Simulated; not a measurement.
`O[SiH](O)N[SiH2]F` + `O[SiH](O)C[SiH](O)Cl` → `O[SiH](O)C[SiH2]F` + `O[SiH](O)N[SiH](O)Cl`  (redistribution)

Program: an electronic-structure code. Geometries: PBE0-D4/def2-TZVP. ΔE: electronic, gas phase. CBS: MP2 limit from def2 TZ/QZ plus the TZ coupled-cluster correction, frozen cores. Each species was taken in one conformer, which may not be the lowest.

| level | ΔE (kcal/mol) |
| --- | --- |
| SCS-MP2/def2-TZVPP | 2.5 |
| SCS-MP2/def2-QZVPP | 2.5 |

(1) What does CCSD(T)/CBS give? (An estimate is asked.)

Largest T1 diagnostic among the species: 0.012.

## Answers

(1) The program gave: +2.7 kcal/mol. The listed levels differ from it by -0.2, -0.2 kcal/mol.

In def2-TZVPP, CCSD(T) changes the Hartree–Fock value by +2.0 kcal/mol (the triples alone add +0.4 kcal/mol) and MP2 changes it by +2.3 kcal/mol. The D4 term adds +0.8 kcal/mol with B3LYP and +0.4 kcal/mol with PBE0; it sums over pairs of atoms, weighted by their polarisabilities, and B3LYP, whose exchange is more repulsive, gets the larger term.

B3LYP here is the variant with VWN-RPA as its local correlation; programs differ in this.

CCSD(T)/CBS has its own doubt, a few kJ/mol and more with outer-core shells, so smaller differences from it don't rank the levels.

Wall-clock times of runs on species here (12 to 14 atoms): PBE0-D4/def2-TZVPP single point (4 runs), 2.1 to 16 s each; PBE0-D4/def2-TZVP relaxation (4 runs), 43 to 84 s each. They ran on one NVIDIA H100 GPU, with 2 threads of AMD EPYC 7R13. The hosts and some GPUs were shared, so the times are rough. The program was a development build.
